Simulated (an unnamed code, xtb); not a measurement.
One start relaxed at several levels (xtb for GFN2-xTB, else the unnamed code in def2-TZVP; correlated levels with the program's default frozen cores; the unnamed code runs restricted): ClH5OSi2, drawn as O[Si@@H]([SiH3])Cl.

```xyz
9

Cl    -1.8665    -1.5595     0.7922
O      1.2417    -1.5728     0.5022
Si    -0.1108     1.1084    -0.7188
Si    -0.0594    -0.5020     0.8283
H      1.0355    -1.9555    -0.3876
H     -1.2274     2.0220    -0.4352
H     -0.2959     0.5018    -2.0454
H      1.1563     1.8537    -0.6905
H      0.1264     0.1038     2.1551
```
Charge 0, spin multiplicity 1.

MP2 started from a stationary point reached with PBE0/def2-TZVP. Bonds are judged by distance (1.2 times the sum of covalent radii, 1.32 for bridging hydrogen, 1.5 where pieces are held stiffly; atoms across a flat four-ring of two O, N, S or halogen bridges, and doubly bridged s-block atoms, are not joined).

```
level     first stationary point  lowering from it (kcal/mol)  final structure  point group  Cl–Si bonds (Å)  O–Si bonds (Å)  Si–Si bonds (Å)  lowest mode (cm⁻¹)  rough cost (core-s, shared machine)
--------  ----------------------  ---------------------------  ---------------  -----------  ---------------  --------------  ---------------  ------------------  -----------------------------------
GFN2-xTB                 minimum                          0.0       same bonds           C1            2.046           1.627            2.309                  36                                    -
PBE                      minimum                          0.0       same bonds           C1            2.085           1.659            2.354                  91                                   70
PBE0                     minimum                          0.0       same bonds           C1            2.068           1.640            2.344                  93                                  100
MP2                      minimum                          0.0       same bonds           C1            2.068               ?                ?                  98       300 (from a pre-relaxed start)
```

**Question.** Estimate the withheld MP2 entries.

**Answer.** 
- MP2, O–Si bonds (Å): 1.646
- MP2, Si–Si bonds (Å): 2.348

GFN2-xTB: Another start of this set ends 49.7 kcal/mol lower at this level ([SiH3]O[SiH2]Cl; C1).
PBE: Another start of this set ends 20.0 kcal/mol lower at this level ([SiH3]O[SiH2]Cl; C1).
PBE0: Another start of this set ends 22.5 kcal/mol lower at this level ([SiH3]O[SiH2]Cl; C1).
MP2: Another start of this set ends 29.5 kcal/mol lower at this level ([SiH3]O[SiH2]Cl; C1).
